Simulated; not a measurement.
`[NH2][Al]([OH])[F]` + `C=NB[SeH]` → `C=[N][Al]([NH2])[OH]` + `FB[SeH]`  (redistribution)

Isolated molecules relaxed with PBE0-D4/def2-TZVP; ΔE leaves out vibrations. CCSD(T)/CBS adds triple-zeta CCSD(T) − MP2 to the extrapolated MP2 energy (def2 sets, frozen cores). Functionals use def2-TZVPP. B3LYP here is the variant with VWN-RPA as its local correlation; programs differ in this. For Se outer-core shells are correlated without core-valence functions, which leaves a few kJ/mol of doubt a bond. Scalar relativity is left out up to krypton. One conformer a species, not always the lowest.

```
             level  ΔE (kJ/mol)  difference from CCSD(T)/CBS
         r2SCAN-D4         88.5                          3.9
           PBE0-D4         87.9                          3.3
           ωB97X-V         79.2                         -5.4
            B2PLYP         84.2                         -0.4
              PBE0         87.6                          3.0
             B3LYP         85.9                          1.3
     HF/def2-TZVPP         66.4                        -18.2
SCS-MP2/def2-TZVPP         80.8                         -3.8
SCS-MP2/def2-QZVPP         83.5                         -1.1
     MP2/CBS(def2)         89.1                          4.5
       CCSD(T)/CBS         84.6                            0
```

Largest T1 diagnostic among the species: 0.013.

From PBE to PBE0 (25 % exact exchange), in def2-TZVPP and without D4, ΔE moves by −4.2 kJ/mol. In def2-TZVPP, CCSD(T) changes the Hartree–Fock value by +14.2 kJ/mol (the triples alone add +1.6 kJ/mol) and MP2 changes it by +18.7 kJ/mol.

CCSD(T)/CBS has its own doubt, a few kJ/mol and more with outer-core shells, so smaller differences from it don't rank the levels.

Wall times of runs on species here (5 to 10 atoms): PBE0-D4/def2-TZVPP single point (4 runs), 1.6 to 5.5 s each on 2 to 4 threads; wB97X-V/def2-TZVPP single point (4 runs), 4 to 11 s each on 2 to 4 threads; PBE0-D4/def2-TZVP relaxation (4 runs), 13 to 45 s each on 2 to 4 threads; PBE0-D4/def2-TZVP vibrational analysis (3 runs), 41 s to 2.7 min each on 2 threads. They ran on Arm Neoverse V1 or Arm Neoverse V2 (where recorded). Some hosts were shared, and the program was a development build.
